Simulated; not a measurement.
Kinetic energies: the exact non-interacting value of the Kohn-Sham orbitals and orbital-free approximations, as 100 (|E| - |E exact|)/|E exact|, negative where the magnitude is too small. Species: Cs [Xe] 6s1; Cn [Rn] 5f14 6d10 7s2. All-electron calculation, non-relativistic Kohn-Sham, r2SCAN, spin-polarised, spherical densities, point nucleus; meta-GGA in the generalised Kohn-Sham scheme. Program: a radial shooting solver on a logarithmic mesh with Libxc functionals. Every spin shell is full or empty, so the densities are truly spherical. Functionals are evaluated on that one density, not self-consistently.

functional            Cs       Cn
exact (hartree)  7554.02  40936.9
Thomas-Fermi       -5.16    -4.13
TF + vW           +35.14   +27.48
TF + vW/9          -0.68    -0.62
LC94               +0.06    +0.05
APBEK              +0.10    +0.06
revAPBEK           +0.27    +0.17
Perdew 92          -0.67    -0.61
Thakkar            -0.62    -0.86
Pearson            -0.90    -0.73
LKT               +18.50   +14.04
PG1               +14.51   +10.91
DePristo-Kress     -0.12    -0.19
Ernzerhof          -0.42    -0.44

Of two timed runs behind this, the shorter took 0.37 s of wall time and the longer 0.52 s, on one thread (processor not recorded).
